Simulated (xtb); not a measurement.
Species: [Zn(F)2] (charge 0, multiplicity 1).

### Question
Give a relaxed geometry from GFN2-xTB (xtb).

### Answer
The relaxation ends at a linear F–Zn–F molecule with two equal bonds.
Cartesian coordinates (Å) in one orientation:
```xyz
3

Zn     0.000     0.000     0.000
F      0.953    -0.167    -1.376
F     -0.953     0.167     1.376
```
